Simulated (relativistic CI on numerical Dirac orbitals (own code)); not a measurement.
Radial parameters of Cm¹⁶⁺

These numbers are calculated, not measured: Dirac-Coulomb-Breit CI, orbitals from a KLI potential per configuration, model QED (radiative potential, 1s self-energy scaled to tabulated hydrogen-like ionisation energies), unscaled Slater integrals (own radial code, finite nucleus).

Slater integrals F^k, G^k are unscaled and averaged over j, outside the closed core [Xe] 4f14; ζ comes from projecting the Hamiltonian with its Breit term on Σ l·s of the shell.

- 5d¹⁰6s6p: G^1(6s,6p) = 103410, ζ(6p) = 124470 cm⁻¹; <r>(6s) = 1.147, <r^2>(6s) = 1.459, <r>(6p) = 1.277, <r^2>(6p) = 1.812 (bohr units).
- 5d¹⁰6s5f: G^3(6s,5f) = 49946, ζ(5f) = 4571 cm⁻¹; <r>(6s) = 1.151, <r^2>(6s) = 1.466, <r>(5f) = 0.9114, <r^2>(5f) = 0.9448 (bohr units).
- 5d¹⁰6s6d: G^2(6s,6d) = 53820, ζ(6d) = 12419 cm⁻¹; <r>(6s) = 1.146, <r^2>(6s) = 1.455, <r>(6d) = 1.472, <r^2>(6d) = 2.411 (bohr units).

Averages of the first 10 configurations, taken without configuration mixing, which lowers the lowest level and can move excited configurations by several eV; other configurations of the list can lie among them:

```tsv
Configuration	Parity	States	Average energy above the lowest level (eV)
5d¹⁰6s²	even	1	0.7
5d¹⁰6s6p	odd	12	42.0
5d¹⁰6s5f	odd	28	29.0
5d¹⁰6s6d	even	20	94.7
5d⁹6s²5f	odd	140	132.9
5d¹⁰6s6f	odd	28	145.2
5d¹⁰5f6d	odd	140	123.0
5d¹⁰6p6d	odd	60	138.3
5d¹⁰6s6g	even	36	190.8
5d¹⁰5f²	even	91	58.9
```

Timing: the calculation behind this took 2.1 s (wall time) on one thread of Arm Neoverse V1. The host was shared, so the time is rough.
